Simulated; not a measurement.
Question: Method: Dirac Kohn-Sham, PBEsol, spin-unpolarised, spherical densities, finite nucleus; open shells are shared between the two j in proportion to 2j + 1; Fermi nuclear charge, rms radius of each element as measured or else 0.836 A^(1/3) + 0.57 fm; computed with a radial shooting solver on a logarithmic mesh with Libxc functionals. Each species is in its NIST ground configuration. Rank Cs+, K+, Li+, Fr+, Rb+ by radius at which the density is 0.001 e/bohr^3 (bohr), largest first.

Answer: Fr+ 4.21, Cs+ 4.03, Rb+ 3.63, K+ 3.31, Li+ 1.86.

Cost: 10 timed runs behind this took 0.02 to 0.18 s of wall time each (median 0.095 s), on one thread (processor not recorded).
